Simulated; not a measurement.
Input file for CH5GaO2, SMILES `O[CH2][GaH][OH]`:

```yaml
crystal:
  periodic: [false, false, false]
  atoms:
    - {symbol: O, position_ang: [-0.414780, 1.141659, -1.071447]}
    - {symbol: C, position_ang: [0.661506, 0.260427, -0.760138]}
    - {symbol: Ga, position_ang: [0.291569, -0.799668, 0.887273]}
    - {symbol: O, position_ang: [-1.229308, -0.304427, 1.695212]}
    - {symbol: H, position_ang: [-1.138469, 0.622854, -1.428841]}
    - {symbol: H, position_ang: [1.532608, 0.896197, -0.576292]}
    - {symbol: H, position_ang: [0.932048, -0.369374, -1.616972]}
    - {symbol: H, position_ang: [1.059671, -1.965815, 1.582369]}
    - {symbol: H, position_ang: [-1.606444, 0.471947, 1.271735]}
basis:
  gaussian: {orbitals: def2-TZVPP}
correlation: {method: ccsd_t}
output: {orbitals: {seedname: orbitals}}
```

```sh
$ dft run in.yaml --threads 4 --pin off --events-out ev --progress --plain --max-ram 10444MiB
```

Output of the program, abridged:

```
Functional definition: HF
1301 factors; integrals over basis functions are off by at most 1.1e-3 eV
mean field evaluation 1: about -57515.5411 eV, gradient 5.0e1 eV
mean field evaluation 2: about -57515.6953 eV, gradient 5.0e1 eV
mean field evaluation 4: about -57520.4138 eV, gradient 3.9e0 eV
mean field evaluation 8: about -57520.4737 eV, gradient 3.6e-1 eV
mean field -57520.47470367 eV, -2113.8384565818 hartree, gradient 2.4e-6 eV, S^2 0.000000; 0 other end points of the search recorded, 0 dependent functions left out
12 core orbitals not correlated: weight in the atoms' cores, before any rotation towards them, 1.000 or more for the frozen orbitals, at most 0.000 for the correlated occupied ones
reference -57520.47470367 eV, -2113.8384565818 hartree; 17, 17 occupied and 182, 182 virtual orbitals, 1301 factors
second order -24.28103090 eV of doubles, -0.00000000 eV of singles
cycle   1  -23.84750234 eV  change    4.3e-1 eV  update   1.2e-1
cycle   2  -24.52008261 eV  change   -6.7e-1 eV  update   3.6e-2
cycle   3  -24.66438778 eV  change   -1.4e-1 eV  update   1.9e-2
cycle   4  -24.64870846 eV  change    1.6e-2 eV  update   5.1e-3
cycle   5  -24.64598969 eV  change    2.7e-3 eV  update   2.9e-3
cycle   6  -24.64772097 eV  change   -1.7e-3 eV  update   9.4e-4
cycle   7  -24.64735826 eV  change    3.6e-4 eV  update   3.7e-4
cycle   8  -24.64722919 eV  change    1.3e-4 eV  update   1.1e-4
cycle   9  -24.64726130 eV  change   -3.2e-5 eV  update   4.1e-5
cycle  10  -24.64727389 eV  change   -1.3e-5 eV  update   1.5e-5
perturbative correction -0.93841276 eV, -0.0344860327 hartree
Total energy: -57546.06039032 eV, -2114.7787132236 hartree
```

Hardware: 4 threads of an Arm Neoverse V2 on a shared host. Wall time 85 s, peak host memory 3.1 GiB.

MP2 recovers 94.9 % of the CCSD(T) correlation energy and the triples give 3.7 %; T1 = 0.0139.
